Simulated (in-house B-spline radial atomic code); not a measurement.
Binding energies in the bohrium ion Bh⁺

NIST's tabulated ground configuration is [Rn] 5f14 6d4 7s2; each binding energy is the energy of the ion with one electron taken from that subshell, relaxed, less that of the parent. Method: Dirac-Kohn-Sham B3LYP, spherical fractional occupations, Fermi nucleus of rms radius 5.97332 fm. Calculated with a B-spline radial code for spherical atoms. Energies include first-order Breit, QED and recoil terms.

Caution: exact exchange at fractional occupations of open shells leaves self-interaction of up to several eV.

```csv
subshell,X-ray name,binding energy (eV),-ε (eV),relaxation (eV)
1s,K,169232,169455.1,-912.7
2s,L1,33709.2,33727.9,-172.1
2p1/2,L2,32813.7,32771.4,-235.8
2p3/2,L3,24455.4,24379.0,-169.7
3s,M1,8945.9,8939.8,-48.4
3p1/2,M2,8493.4,8482.5,-54.0
3p3/2,M3,6497.7,6471.7,-46.1
3d3/2,M4,5799.7,5757.5,-57.0
3d5/2,M5,5439.7,5394.9,-55.0
4s,N1,2505.9,2497.4,-19.7
4p1/2,N2,2287,2277.8,-20.1
4p3/2,N3,1729,1714.6,-18.9
4d3/2,N4,1388.2,1371.4,-19.4
4d5/2,N5,1293.9,1276.1,-19.3
4f5/2,N6,845.6,824.5,-21.2
4f7/2,N7,818.7,797.1,-21.2
5s,O1,630.4,623.6,-9.9
5p1/2,O2,535,528.1,-9.7
5p3/2,O3,382.1,373.4,-9.6
5d3/2,O4,242.5,233.7,-9.2
5d5/2,O5,220.3,211.2,-9.3
6s,P1,115.8,110.1,-6.3
6p1/2,P2,83.53,78.02,-5.97
5f5/2,-,58.79,50.47,-8.10
6p3/2,P3,55.3,49.64,-5.75
5f7/2,-,54.74,46.33,-8.11
7s,-,19.18,15.74,-3.50
6d,-,17.66,12.92,-4.71
```

Relaxation = -ε minus the binding energy without Breit, QED and recoil terms. With a density functional, K lines can miss by some tenths of a per cent, more in light atoms.

Emission lines follow as differences of binding energies, with λ = 12398.42 eV·Å / E:

```json
{"line": "K-L3", "holes": "1s → 2p3/2", "energy (eV)": "144776.8", "wavelength (Å)": "0.085638"}
{"line": "K-L2", "holes": "1s → 2p1/2", "energy (eV)": "136418.5", "wavelength (Å)": "0.090885"}
{"line": "K-M3", "holes": "1s → 3p3/2", "energy (eV)": "162734.5", "wavelength (Å)": "0.076188"}
{"line": "L3-M5", "holes": "2p3/2 → 3d5/2", "energy (eV)": "19015.7", "wavelength (Å)": "0.65201"}
{"line": "L2-M4", "holes": "2p1/2 → 3d3/2", "energy (eV)": "27014.0", "wavelength (Å)": "0.45896"}
{"line": "L1-M3", "holes": "2s → 3p3/2", "energy (eV)": "27211.5", "wavelength (Å)": "0.45563"}
{"line": "L3-M1", "holes": "2p3/2 → 3s", "energy (eV)": "15509.5", "wavelength (Å)": "0.79941"}
{"line": "L2-N4", "holes": "2p1/2 → 4d3/2", "energy (eV)": "31425.5", "wavelength (Å)": "0.39453"}
{"line": "M5-N7", "holes": "3d5/2 → 4f7/2", "energy (eV)": "4621.0", "wavelength (Å)": "2.6831"}
{"line": "M4-N6", "holes": "3d3/2 → 4f5/2", "energy (eV)": "4954.1", "wavelength (Å)": "2.5027"}
```

(1) What screening constant σ does Moseley's law, E = (3/4)·13.6057 eV·(Z - σ)², need for K-L3?

Moseley's non-relativistic formula needs a falling, then negative, screening constant for heavy elements, because relativity binds the 1s electron more strongly than the formula allows.

(2) What does it cost to remove both a 3p3/2 and a 5s electron?

(3) What does it cost to remove both a 3d5/2 and a 6p3/2 electron?

(4) What does it cost to remove both a 1s and a 6s electron?

Results:

(1) σ = -12.11.

(2) 7158.5 eV, which is 30.41 eV more than the two single binding energies together.

(3) 5509.7 eV, which is 14.73 eV more than the two single binding energies together.

(4) 169370 eV, which is 18.41 eV more than the two single binding energies together.

Time and hardware: 42 timed runs behind this took 1.9 to 2.5 s of wall time each (median 2 s), on one thread (processor not recorded).
